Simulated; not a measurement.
Reaction (formal exchange of groups at the Se–Si bond): `[SiH3][SeH]` + `C#CC` → `C#CC[SeH]` + SiH₄

Computed with an electronic-structure code on PBE0-D4/def2-TZVP structures; ΔE is electronic, products minus reactants. CCSD(T)/CBS adds triple-zeta CCSD(T) − MP2 to the extrapolated MP2 energy (def2 sets, frozen cores). This one scheme is used for every species. DFT in def2-TZVPP. B3LYP here is the variant with VWN-RPA as its local correlation; programs differ in this. HSE06 is defined as in plane-wave codes. For Se outer-core shells are correlated without core-valence functions, which leaves a few kJ/mol of doubt a bond. Scalar relativity is left out up to krypton. One conformer a species, not always the lowest.

`[SiH3][SeH]`:

```xyz
6

Si    0.131    0.434    0.356
Se    0.308   -1.645   -0.562
H     0.394    1.495   -0.648
H     1.167    0.471    1.415
H    -1.212    0.651    0.950
H    -0.788   -1.405   -1.511
```

`C#CC`:

```xyz
7

C    -1.243    0.924   -0.701
C    -0.366    0.272   -0.206
C     0.694   -0.516    0.391
H    -2.021    1.502   -1.140
H     1.548    0.114    0.652
H     0.347   -1.009    1.302
H     1.042   -1.288   -0.299
```

`C#CC[SeH]`:

Cartesian coordinates in Å:
```
C 0.207 1.105 1.800
C -0.078 0.543 0.779
C -0.398 -0.142 -0.449
Se 1.184 -1.156 -1.053
H 0.453 1.607 2.706
H -0.668 0.569 -1.230
H -1.218 -0.844 -0.298
H 0.519 -1.682 -2.254
```

SiH₄:

Z-matrix (Å, degrees):
```
Si
H 1 1.485
H 1 1.485 2 109.5
H 1 1.485 2 109.5 3 -120.0
H 1 1.485 2 109.5 3 120.0
```

```csv
level,ΔE (kJ/mol),difference from CCSD(T)/CBS
LDA (SPW92),113.5,-1.4
PBE-D4,112.2,-2.7
revPBE-D4,107.7,-7.2
r2SCAN-D4,117.5,2.6
B97M-V,114.7,-0.2
PBE0-D4,117.1,2.2
B3LYP-D4,109.8,-5.1
r2SCANh-D4,118.9,4.0
r2SCAN0-D4,120.7,5.8
HSE06-D4,117.2,2.3
BHLYP-D4,115.5,0.6
CAM-B3LYP-D4,111.4,-3.5
ωB97X-V,113.2,-1.7
ωB97M-V,114.4,-0.5
B2PLYP,111.5,-3.4
PBE-QIDH,117.6,2.7
PBE,113.8,-1.1
revPBE,113.9,-1.0
r2SCAN,118.0,3.1
PBE0,118.5,3.6
B3LYP,112.5,-2.4
r2SCANh,119.4,4.5
r2SCAN0,121.3,6.4
HSE06,118.5,3.6
CAM-B3LYP,112.8,-2.1
LC-ωPBE,119.2,4.3
HF/def2-SVP,119.5,4.6
MP2/def2-SVP,111.3,-3.6
CCSD/def2-SVP,110.8,-4.1
CCSD(T)/def2-SVP,108.7,-6.2
HF/def2-TZVPP,118.6,3.7
MP2/def2-TZVPP,109.3,-5.6
SCS-MP2/def2-TZVPP,106.3,-8.6
CCSD/def2-TZVPP,109.8,-5.1
CCSD(T)/def2-TZVPP,107.8,-7.1
HF/def2-QZVPP,118.6,3.7
MP2/def2-QZVPP,113.3,-1.6
SCS-MP2/def2-QZVPP,110.2,-4.7
HF/CBS(def2),118.6,3.7
CCSD/CBS(def2),116.9,2.0
CCSD(T)/CBS,114.9,0
```

(1) What do rigid-rotor, harmonic-oscillator terms from PBE0-D4/def2-TZVP frequencies (298.15 K, 1 bar) make of the CCSD(T)/CBS value? (An estimate is asked.)

Largest T1 diagnostic among the species: 0.011.

Results:

(1) The program gave: ΔZPE = -7.6 kJ/mol, ΔH = +107.7 kJ/mol, ΔS = -14 J/(mol·K), ΔG = +112.0 kJ/mol.

From PBE to PBE0 (25 % exact exchange), in def2-TZVPP and without D4, ΔE moves by +4.7 kJ/mol. Leaving LDA and LC-ωPBE aside and taking each functional with its dispersion term where it has one, the values, not all of them listed here, spread over 16.7 kJ/mol, from BLYP-D4 to r2SCAN0-D4.

CCSD(T)/CBS has its own doubt, a few kJ/mol and more with outer-core shells, so smaller differences from it don't rank the levels.

Wall-clock times of runs on species here (5 to 8 atoms): CCSD(T)/def2-SVP single point (4 runs), 0.15 to 6 s each; BHLYP-D4/def2-TZVPP single point (4 runs), 0.5 to 3.8 s each; r2SCAN-D4/def2-TZVPP single point (4 runs), 1.2 to 6.5 s each; LC-wPBE/def2-TZVPP single point (2 runs), 0.75 to 3.1 s each; PBE0-D4/def2-TZVP relaxation (4 runs), 2 to 28 s each; PBE0-D4/def2-TZVP vibrational analysis (4 runs), 9 s to 2.4 min each. They ran on 2 to 4 threads of Arm Neoverse V1 (where recorded). Some hosts were shared, and the program was a development build.
